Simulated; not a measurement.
Reactions of GeH$_{6}$SSi (`[SiH3][GeH2][SH]`).

Isolated molecules relaxed with PBE0-D4/def2-TZVP; ΔE leaves out vibrations. CCSD(T)/CBS adds triple-zeta CCSD(T) − MP2 to the extrapolated MP2 energy (def2 sets, frozen cores). DFT in def2-TZVPP. For Br, Ge outer-core shells are correlated without core-valence functions, which leaves a few kJ/mol of doubt a bond. Scalar relativity is left out up to krypton. Each species was taken in one conformer, which may not be the lowest.

| reaction | ωB97M-V (eV) | r2SCAN-D4 (eV) | ωB97X-V (eV) | CCSD(T)/CBS(def2) (eV) |
| --- | --- | --- | --- | --- |
| `[SiH3][GeH2][SH]` + `C[Si](C)(O)Cl` → `[OH][GeH2][SiH3]` + `C[Si](C)(S)Cl` | 0.77 | 0.76 | 0.74 | 0.76 |
| `[SiH3][GeH2][SH]` + `C[SiH2]C1=C[SiH2]1` → `[CH3][GeH]([SiH3])[SH]` + `[SiH3]C1=C[SiH2]1` | 0.11 | 0.11 | 0.10 | 0.07 |
| `[SiH3][GeH2][SH]` + `C[CH2][GeH3]` → `[SH][GeH3]` + `[SiH3]C[CH2][GeH3]` | 0.25 | 0.31 | 0.27 | 0.28 |
| `[SiH3][GeH2][SH]` + `COB(F)Br` → `C[O][GeH2][SH]` + `FB([SiH3])Br` | 1.47 | 1.45 | 1.41 | 1.43 |

Largest T1 diagnostic: 0.013, for `[SiH3]C1=C[SiH2]1`.

Wall-clock times of runs on species here: PBE0-D4/def2-TZVP vibrational analysis (9 runs), 33 s to 3 min each. They ran on 2 to 4 threads of various AMD EPYC, Arm Neoverse and Intel Xeon processors (where recorded). Some shared hosts; development build.
